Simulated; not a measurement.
Species: Mc. Configuration: [Rn] 5f14 6d10 7s2 7p3 (a chosen configuration; the ground configuration is not known). Method: Dirac Kohn-Sham, Wu-Cohen GGA, spin-unpolarised, spherical densities, point nucleus; open shells fill j = l - 1/2 first; computed with a radial shooting solver on a logarithmic mesh with Libxc functionals.

Radial electron density D(r) = 4 pi r^2 rho(r):

```
   r/bohr * D(r) (the largest magnitude, 239, reaches the edge; | marks zero)
0.0008416 |                  *
 0.001168 |                        *
 0.001622 |                               *
 0.002233 |                                      *
   0.0031 |                                             *
 0.004304 |                                                 *
 0.005975 |                                                 *
 0.008294 |                                            *
  0.01151 |                                        *
  0.01598 |                                          *
  0.02219 |                                                 *
   0.0308 |                                                     *
  0.04242 |                                              *
  0.05888 |                                             *
  0.08174 |                                                      *
   0.1135 |                                             *
   0.1575 |                                      *
   0.2187 |                                          *
   0.3035 |                        *
   0.4214 |                 *
    0.585 |               *
   0.8056 |        *
    1.118 |    *
    1.552 |  *
    2.155 |*
    2.992 *
    4.153 *
    5.765 *
    8.003 *
    11.11 *
```

D(r) has 5 maxima, at r = 0.00497, 0.0291, 0.0851, 0.202, 0.464 bohr, and minima at 0.0128, 0.0514, 0.147, 0.395 bohr, inside which lie 2.30, 10.46, 30.19, 63.81 electrons.

The run behind this took 0.34 s on one thread of Arm Neoverse N1. The host was shared with other jobs, which can slow a run.
